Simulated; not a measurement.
No II, 101 electrons, occupied as [Rn] 5f14 7s1.

All-electron calculation, scalar-relativistic Kohn-Sham, XLYP, spin-polarised, spherical densities, point nucleus; open shells are filled with parallel spins first (spin-orbit coupling, left out, can overturn this in heavy ions). Program: a radial shooting solver on a logarithmic mesh with Libxc functionals.

Energy parts (hartree):
| part | energy |
|---|---|
| total | -36595.3233 |
| kinetic | 45552.8997 |
| electron-nucleus | -94959.4540 |
| Hartree | 13386.3198 |
| exchange-correlation | -575.0887 |

Orbitals (lengths in bohr, moments of r in powers of bohr; r(90%) holds 90 % of the orbital's charge):
[
 {"orbital": "1s up", "occ.": "1", "eigenvalue (hartree)": "-5530.853", "<r>": "0.01157", "<1/r>": "151.4", "r(90%)": "0.0217", "<r^4>": "1.093e-07"},
 {"orbital": "1s down", "occ.": "1", "eigenvalue (hartree)": "-5530.853", "<r>": "0.01157", "<1/r>": "151.4", "r(90%)": "0.0217", "<r^4>": "1.093e-07"},
 {"orbital": "2s up", "occ.": "1", "eigenvalue (hartree)": "-1077.710", "<r>": "0.04856", "<1/r>": "35.68", "r(90%)": "0.0763", "<r^4>": "0.00001417"},
 {"orbital": "2s down", "occ.": "1", "eigenvalue (hartree)": "-1077.710", "<r>": "0.04856", "<1/r>": "35.68", "r(90%)": "0.0763", "<r^4>": "0.00001417"},
 {"orbital": "2p up", "occ.": "3", "eigenvalue (hartree)": "-854.9150", "<r>": "0.04691", "<1/r>": "27.63", "r(90%)": "0.0770", "<r^4>": "0.00001473"},
 {"orbital": "2p down", "occ.": "3", "eigenvalue (hartree)": "-854.9148", "<r>": "0.04691", "<1/r>": "27.63", "r(90%)": "0.0770", "<r^4>": "0.00001473"},
 {"orbital": "3s up", "occ.": "1", "eigenvalue (hartree)": "-280.7507", "<r>": "0.1258", "<1/r>": "12.96", "r(90%)": "0.185", "<r^4>": "0.0004996"},
 {"orbital": "3s down", "occ.": "1", "eigenvalue (hartree)": "-280.7507", "<r>": "0.1258", "<1/r>": "12.96", "r(90%)": "0.185", "<r^4>": "0.0004996"},
 {"orbital": "3p up", "occ.": "3", "eigenvalue (hartree)": "-220.4182", "<r>": "0.1329", "<1/r>": "10.75", "r(90%)": "0.199", "<r^4>": "0.0006587"},
 {"orbital": "3p down", "occ.": "3", "eigenvalue (hartree)": "-220.4181", "<r>": "0.1329", "<1/r>": "10.75", "r(90%)": "0.199", "<r^4>": "0.0006587"},
 {"orbital": "3d up", "occ.": "5", "eigenvalue (hartree)": "-176.9201", "<r>": "0.1216", "<1/r>": "9.832", "r(90%)": "0.188", "<r^4>": "0.0005177"},
 {"orbital": "3d down", "occ.": "5", "eigenvalue (hartree)": "-176.9200", "<r>": "0.1216", "<1/r>": "9.832", "r(90%)": "0.188", "<r^4>": "0.0005177"},
 {"orbital": "4s up", "occ.": "1", "eigenvalue (hartree)": "-75.70080", "<r>": "0.2698", "<1/r>": "5.675", "r(90%)": "0.385", "<r^4>": "0.009610"},
 {"orbital": "4s down", "occ.": "1", "eigenvalue (hartree)": "-75.70062", "<r>": "0.2698", "<1/r>": "5.675", "r(90%)": "0.385", "<r^4>": "0.009610"},
 {"orbital": "4p up", "occ.": "3", "eigenvalue (hartree)": "-56.12314", "<r>": "0.2960", "<1/r>": "4.813", "r(90%)": "0.426", "<r^4>": "0.01431"},
 {"orbital": "4p down", "occ.": "3", "eigenvalue (hartree)": "-56.12291", "<r>": "0.2960", "<1/r>": "4.813", "r(90%)": "0.426", "<r^4>": "0.01431"},
 {"orbital": "4d up", "occ.": "5", "eigenvalue (hartree)": "-39.54630", "<r>": "0.3057", "<1/r>": "4.337", "r(90%)": "0.450", "<r^4>": "0.01751"},
 {"orbital": "4d down", "occ.": "5", "eigenvalue (hartree)": "-39.54605", "<r>": "0.3057", "<1/r>": "4.337", "r(90%)": "0.450", "<r^4>": "0.01751"},
 {"orbital": "4f up", "occ.": "7", "eigenvalue (hartree)": "-22.99743", "<r>": "0.2945", "<1/r>": "3.996", "r(90%)": "0.451", "<r^4>": "0.01738"},
 {"orbital": "4f down", "occ.": "7", "eigenvalue (hartree)": "-22.99723", "<r>": "0.2945", "<1/r>": "3.996", "r(90%)": "0.451", "<r^4>": "0.01738"},
 {"orbital": "5s up", "occ.": "1", "eigenvalue (hartree)": "-17.67042", "<r>": "0.5445", "<1/r>": "2.637", "r(90%)": "0.767", "<r^4>": "0.1531"},
 {"orbital": "5s down", "occ.": "1", "eigenvalue (hartree)": "-17.67029", "<r>": "0.5445", "<1/r>": "2.637", "r(90%)": "0.767", "<r^4>": "0.1531"},
 {"orbital": "5p up", "occ.": "3", "eigenvalue (hartree)": "-11.36250", "<r>": "0.6211", "<1/r>": "2.218", "r(90%)": "0.882", "<r^4>": "0.2664"},
 {"orbital": "5p down", "occ.": "3", "eigenvalue (hartree)": "-11.36237", "<r>": "0.6211", "<1/r>": "2.218", "r(90%)": "0.882", "<r^4>": "0.2664"},
 {"orbital": "5d up", "occ.": "5", "eigenvalue (hartree)": "-5.63447", "<r>": "0.7160", "<1/r>": "1.865", "r(90%)": "1.04", "<r^4>": "0.5098"},
 {"orbital": "5d down", "occ.": "5", "eigenvalue (hartree)": "-5.63415", "<r>": "0.7160", "<1/r>": "1.865", "r(90%)": "1.04", "<r^4>": "0.5097"},
 {"orbital": "5f up", "occ.": "7", "eigenvalue (hartree)": "-0.46403", "<r>": "1.058", "<1/r>": "1.279", "r(90%)": "1.71", "<r^4>": "4.790"},
 {"orbital": "5f down", "occ.": "7", "eigenvalue (hartree)": "-0.46239", "<r>": "1.055", "<1/r>": "1.281", "r(90%)": "1.70", "<r^4>": "4.660"},
 {"orbital": "6s up", "occ.": "1", "eigenvalue (hartree)": "-2.60660", "<r>": "1.204", "<1/r>": "1.107", "r(90%)": "1.72", "<r^4>": "3.823"},
 {"orbital": "6s down", "occ.": "1", "eigenvalue (hartree)": "-2.60513", "<r>": "1.203", "<1/r>": "1.107", "r(90%)": "1.71", "<r^4>": "3.809"},
 {"orbital": "6p up", "occ.": "3", "eigenvalue (hartree)": "-1.19575", "<r>": "1.566", "<1/r>": "0.8255", "r(90%)": "2.29", "<r^4>": "11.99"},
 {"orbital": "6p down", "occ.": "3", "eigenvalue (hartree)": "-1.19140", "<r>": "1.561", "<1/r>": "0.8278", "r(90%)": "2.28", "<r^4>": "11.81"},
 {"orbital": "7s up", "occ.": "1", "eigenvalue (hartree)": "-0.37262", "<r>": "3.385", "<1/r>": "0.3668", "r(90%)": "4.92", "<r^4>": "251.3"},
 {"orbital": "7s down", "occ.": "0", "eigenvalue (hartree)": "-0.35981", "<r>": "3.396", "<1/r>": "0.3650", "r(90%)": "4.92", "<r^4>": "251.9"}
]

The highest occupied level is 7s up at -10.139 eV. Spin moment in Bohr magnetons: 1. For comparison, the ionisation energy in NIST's Atomic Spectra Database is 12.93 eV (theoretical). In exact Kohn-Sham theory the highest level is minus the ionisation energy, but local and semilocal functionals leave it too shallow, through self-interaction and a potential that decays too fast; potentials with the right tail come closer.

Cost: the calculation behind this took 0.41 s on one thread (processor not recorded).
